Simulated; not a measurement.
# Molecular dynamics of BF3H2

The input (input.yaml):

```yaml
crystal:
  periodic: [false, false, false]
  atoms:
    - { symbol: B, position_ang: [0.013753, -0.259658, 0.008381] }
    - { symbol: F, position_ang: [0.014352, 0.071988, 1.577785] }
    - { symbol: F, position_ang: [1.152052, 0.14595, -0.531444] }
    - { symbol: F, position_ang: [-1.144719, 0.100164, -0.520885] }
    - { symbol: H, position_ang: [0.041195, -1.561889, 0.328507] }
    - { symbol: H, position_ang: [0.034765, -1.022454, 1.271856] }
basis:
  gaussian: { orbitals: def2-SVP }
hamiltonian:
  xc: pbe0
  dispersion: d4
md:
  timestep: 0.5
  n_steps: 200
  ensemble: nve
  temperature: 100.0
  initial_velocities: maxwell_boltzmann
  seed: 4971
```

Command:

```bash
$ dft run input.yaml --threads 1 --pin off --max-ram 2048MiB --backend cpu --events-out ev --progress --plain --runs-dir out
```

It starts at the highest image of a converged band, a first-order saddle point between two minima.

Output, in part (step lines, the closing report, with atoms numbered from 0):

```
md step     0: t =     0.00 fs  T =   100.0 K  F+E_penalty+E_count = -8846.17104525 eV  E_kin = 0.051704 eV  conserved = -8846.11934125 eV  (23 SCF iters)
md step     1: t =     0.50 fs  T =    99.4 K  F+E_penalty+E_count = -8846.17071267 eV  E_kin = 0.051377 eV  conserved = -8846.11933610 eV  (30 SCF iters)
md step     2: t =     1.00 fs  T =    97.6 K  F+E_penalty+E_count = -8846.16977515 eV  E_kin = 0.050448 eV  conserved = -8846.11932715 eV  (30 SCF iters)
md step     3: t =     1.50 fs  T =    94.9 K  F+E_penalty+E_count = -8846.16836444 eV  E_kin = 0.049050 eV  conserved = -8846.11931477 eV  (30 SCF iters)
md step     4: t =     2.00 fs  T =    91.6 K  F+E_penalty+E_count = -8846.16666860 eV  E_kin = 0.047369 eV  conserved = -8846.11929977 eV  (30 SCF iters)
md step     5: t =     2.50 fs  T =    88.3 K  F+E_penalty+E_count = -8846.16492332 eV  E_kin = 0.045641 eV  conserved = -8846.11928203 eV  (30 SCF iters)
md step     6: t =     3.00 fs  T =    85.4 K  F+E_penalty+E_count = -8846.16340531 eV  E_kin = 0.044143 eV  conserved = -8846.11926247 eV  (29 SCF iters)
md step     7: t =     3.50 fs  T =    83.5 K  F+E_penalty+E_count = -8846.16242175 eV  E_kin = 0.043180 eV  conserved = -8846.11924169 eV  (30 SCF iters)
[... lines left out ...]
Total energy: -8847.65811963 eV, -325.1454387382 hartree
Atom 0 at     0.003743     0.123131     0.276844 Å, force    -0.468831     3.446622     2.296342 eV/Å
Atom 1 at     0.031986     0.752291     1.483149 Å, force    -0.232435    -1.530427    -1.073556 eV/Å
Atom 2 at     1.087221     0.060712    -0.374817 Å, force     2.467097    -1.020836    -0.937515 eV/Å
Atom 3 at    -1.094475     0.047036    -0.377389 Å, force    -1.765839    -0.895436    -0.285260 eV/Å
Atom 4 at    -0.030375    -8.766226    -2.367284 Å, force     0.134375     0.452939    -0.300117 eV/Å
Atom 5 at     0.156260    -8.137449    -2.784356 Å, force    -0.134367    -0.452862     0.300107 eV/Å
Dipole moment:     0.000849    -0.179331    -0.016105 e Å
```

The steps, from the saved trajectory:

```tsv
time (fs)	T (K)	potential energy less start (eV)	conserved less start (meV/atom)
0	100	0.000	0.00
3	85	0.008	0.01
6	113	-0.006	0.03
9	323	-0.115	0.05
12	888	-0.407	0.07
15	1922	-0.942	-0.02
18	2970	-1.485	-0.18
21	3263	-1.636	-0.18
24	3070	-1.535	0.05
27	3299	-1.655	-0.20
30	2898	-1.447	-0.10
33	2208	-1.089	0.05
36	2124	-1.046	0.04
39	2533	-1.258	-0.04
42	2897	-1.447	-0.09
45	3045	-1.523	0.00
48	3381	-1.697	-0.12
51	3356	-1.684	-0.15
54	2673	-1.331	-0.01
57	2071	-1.019	0.06
60	2087	-1.027	0.04
63	2627	-1.307	-0.10
66	2880	-1.439	-0.16
69	2739	-1.364	0.11
72	3349	-1.681	-0.20
75	3430	-1.723	-0.18
78	2785	-1.388	-0.01
81	2280	-1.127	0.03
84	2165	-1.068	0.02
87	2393	-1.186	-0.03
90	2720	-1.355	-0.05
93	3102	-1.552	-0.03
96	3493	-1.755	-0.15
99	3217	-1.612	-0.12
```

All steps were run. The conserved energy stayed within 0.24 meV per atom of its start (net change -0.06 meV per atom), so the integration is sound. The kinetic energy rose, since the run started high on the potential surface and went downhill. It ends in pieces (BF3 + H2), so much of that is their flight and rotation, not heat. A run of 0.1 ps of so small a system gives no equilibrium averages. The orbitals stay closed-shell, which can raise the energy where a bond breaks towards radicals; this wasn't checked here.

Between its relaxed ends the band would form B1–H5, F2–H6 and break B1–F2, H5–H6. These pairs go: B1–H5 1.34 → 9.27 Å, F2–H6 1.14 → 9.86 Å, B1–F2 1.60 → 1.36 Å, H5–H6 1.09 → 0.78 Å. In the last frame they stand as before the step (other bonds may differ from the relaxed reactants and products). It ends as BF3 + H2. Pairs count as bonded within 1.25 times the sum of covalent radii (0.12 Å more for H–H).

Last frame:

```xyz
6
Properties=species:S:1:pos:R:3
B 0.004 0.123 0.277
F 0.032 0.752 1.483
F 1.087 0.061 -0.375
F -1.095 0.047 -0.377
H -0.030 -8.766 -2.367
H 0.156 -8.137 -2.784
```

Time of the run: 5.2 min on 1 thread of Arm Neoverse V1, with other jobs on the host, peak memory 0.11 GiB.
